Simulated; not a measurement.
System: SnOH₂, charge 0, singlet. SnOH2 (SMILES [OH][SnH]).
B3LYP-D3(BJ)/def2-TZVP minimum from the program:
```
O
H 1 0.9631
Sn 1 1.9982 2 114.78
H 3 1.8028 1 94.34 2 0.00
```
Charge 0, spin multiplicity 1.

Total energies in hartree. Radicals and triplets start from unrestricted determinants; spin-orbit coupling is neglected. Correlated methods leave the cores frozen (noble-gas shells, and filled d and f shells in the p block). Past Kr the def2 sets carry scalar-relativistic core potentials. Where a partner has so few electrons that a lower coupled-cluster level is exact, that level stands in. Spin-orbit terms, left out, reach several kcal/mol for Br and I, and more for heavier atoms.

| species | HF/def2-TZVPP | CCSD(T)/def2-TZVPP | HF/def2-QZVPP | CCSD(T)/def2-QZVPP | CCSDT(Q)/def2-TZVPP |
|---|---|---|---|---|---|
| 1: SnOH2 (SMILES [OH][SnH]) | -289.41618 | -289.78211 | -289.42208 | -289.81304 | -289.78343 |
| 2: Sn (triplet) | -213.33992 | -213.39742 | -213.34066 | -213.40091 | -213.39789 |
| 3: H (doublet) | -0.49981 | -0.49981 | -0.49998 | -0.49998 | -0.49981 |
| 4: O (triplet) | -74.81563 | -74.97674 | -74.81863 | -74.99407 | -74.97712 |

Q: Work out the atomisation energy (electronic, to ground-state atoms) in kcal/mol: take Hartree-Fock from def2-QZVPP, extrapolate the CCSD(T) correlation energy as X^-3 (X = 3, 4), and add CCSDT(Q) - CCSD(T) in def2-TZVPP. 1 hartree = 627.51 kcal/mol.

A: 
Species 1: correlation (64·(-0.39096) - 27·(-0.36593))/37 = -0.40923; step -0.00132; E1 = -289.42208 + (-0.40923) + (-0.00132) = -289.83263
Species 2: correlation (64·(-0.06025) - 27·(-0.05750))/37 = -0.06226; step -0.00047; E2 = -213.34066 + (-0.06226) + (-0.00047) = -213.40339
Species 3: correlation (64·(0.00000) - 27·(0.00000))/37 = 0.00000; step +0.00000; E3 = -0.49998 + (0.00000) + (+0.00000) = -0.49998
Species 4: correlation (64·(-0.17544) - 27·(-0.16111))/37 = -0.18590; step -0.00038; E4 = -74.81863 + (-0.18590) + (-0.00038) = -75.00491
-1·E1 +1·E2 +2·E3 +1·E4 = 0.42437 hartree = 266.3 kcal/mol.
